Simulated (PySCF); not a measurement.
Core-level binding energies of GeHMe3

Compound: GeHMe3, C3H10Ge.
Bonds: Ge1–C3, Ge1–C7, Ge1–C11. Hydrogens: H2 on Ge1; H4, H5, H6 on C3; H8, H9, H10 on C7; H12, H13, H14 on C11.

The calculation used delta-SCF UKS SCAN, pcX-2 on the ionised atom, pcseg-1 elsewhere, spin-free X2C (PySCF). Vertical ΔSCF values, vacuum level as zero.

Give the core binding energies atom by atom.

```csv
atom(s),environment,level,binding energy (eV),count
C3/C7/C11,carbon bonded to Ge and 3 H,C 1s,289.97,3
```

Which photon energy gives electrons from C 1s of C3/C7/C11 a kinetic energy of 200 eV, and what is their de Broglie wavelength?

hν = 289.97 + 200 = 489.97 eV, recoil neglected; λ = 12.264 Å/√(E/eV) = 0.87 Å.

Which photon wavelength matches the C 1s of C3/C7/C11 threshold?

λ = hc/E = 12398.42 eV Å / 289.97 eV = 42.758 Å.

The first atom of each set that the bonding makes equivalent was ionised and stands for the set. No level of germanium is listed. Geometry: PBE0-D3(BJ)/def2-SVP; no solvent, vibrations or thermal averaging.

Time and hardware: the PySCF run behind this (14 atoms in its input) needed 8.9 s on one thread of Arm Neoverse V1, with a peak memory of 0.38 GiB. The host was shared with other jobs, which can slow a run.
